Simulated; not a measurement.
Question: The mean radii <r> (bohr) of the occupied orbitals of an atom or ion are listed with their occupations. Calculated with a radial shooting solver on a logarithmic mesh with Libxc functionals: non-relativistic Kohn-Sham, BLYP, spin-unpolarised, spherical densities, point nucleus.

| orbital | occ. | <r> |
|---|---|---|
| 1s | 2 | 0.01801 |
| 2s | 2 | 0.07568 |
| 2p | 6 | 0.06389 |
| 3s | 2 | 0.1899 |
| 3p | 6 | 0.1806 |
| 3d | 10 | 0.1572 |
| 4s | 2 | 0.4131 |
| 4p | 6 | 0.4150 |
| 4d | 10 | 0.4172 |
| 4f | 14 | 0.4204 |
| 5s | 2 | 0.9020 |
| 5p | 6 | 0.9604 |
| 5d | 10 | 1.155 |
| 6s | 2 | 2.260 |
| 6p | 3 | 2.698 |
| 7f | 1 | 39.28 |

Name the element and its charge.

Answer: Z = 84, polonium, charge 0: Po in [Hg] 6p3 7f1. The 1s radius gives Z: for a bare nucleus <r> = 1.5/Z, 0.01786 bohr for Z = 84, and screening makes it slightly larger (0.01801 here). The occupations add up to 84, and the charge is Z minus that.

The run behind this took 0.85 s of wall time on one thread (processor not recorded).
